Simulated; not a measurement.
```yaml
crystal:
  periodic: [false, false, false]
  atoms:
    - {symbol: Tb, position_ang: [0.240561, 0.883169, 0.496613]}
    - {symbol: S, position_ang: [2.601655, 0.302391, 0.746430]}
    - {symbol: C, position_ang: [2.172210, -0.654594, -0.668468]}
    - {symbol: H, position_ang: [1.126300, -0.640856, -0.939362]}
    - {symbol: H, position_ang: [2.378300, -1.677501, -0.505688]}
    - {symbol: H, position_ang: [2.699857, -0.322731, -1.519979]}
    - {symbol: S, position_ang: [-0.211548, 2.854756, -0.844591]}
    - {symbol: C, position_ang: [-1.913433, 2.406167, -0.739346]}
    - {symbol: H, position_ang: [-2.094535, 1.535013, -0.144322]}
    - {symbol: H, position_ang: [-2.297714, 2.195177, -1.698990]}
    - {symbol: H, position_ang: [-2.468734, 3.193384, -0.308461]}
    - {symbol: S, position_ang: [-1.436098, -0.916311, 0.521943]}
    - {symbol: C, position_ang: [-0.362732, -2.097659, 1.280508]}
    - {symbol: H, position_ang: [0.588989, -1.695012, 1.524532]}
    - {symbol: H, position_ang: [-0.217471, -2.914887, 0.627684]}
    - {symbol: H, position_ang: [-0.805606, -2.450497, 2.171497]}
basis:
  gaussian: {orbitals: def2-mTZVPP}
magnetization: {spin_polarized: true, initial_magnetization: 8}
hamiltonian: {xc: {name: SPW92}}
scf: {omitted_lower_state_checks: [starts]}
```

```sh
$ dft run in.yaml --threads 4 --pin off --events-out ev --progress --plain --max-ram 6963MiB
```

Shortened log:

```
Functional definition: SPW92
basis functions trapped inside cores are left out: 1
2535 factors; their error is unknown
mean field evaluation 1: about -57940.4771 eV, gradient 1.8e2 eV
mean field evaluation 2: about -55425.7428 eV, gradient 1.1e3 eV
mean field evaluation 4: about -57436.9683 eV, gradient 5.5e2 eV
mean field evaluation 8: about -58016.2783 eV, gradient 6.2e0 eV
mean field evaluation 16: about -58016.7910 eV, gradient 1.8e-5 eV
mean field -58016.79101892 eV, -2132.0777447519 hartree, gradient 1.8e-5 eV, S^2 20.012214; 0 other end points of the search recorded, 0 dependent functions left out
reference -58016.79110665 eV, -2132.0777479758 hartree; 60, 52 occupied and 191, 199 virtual orbitals, 2535 factors
Total energy: -58016.79110665 eV, -2132.0777479758 hartree
Checks for a lower state left out: starts
```

It took 4 s on 4 threads of Intel Xeon 6975P-C on a shared host.

In the def2 sets Tb takes a core potential; there is no spin–orbit coupling. With an open 4f shell the SCF may have ended on a state above the lowest.
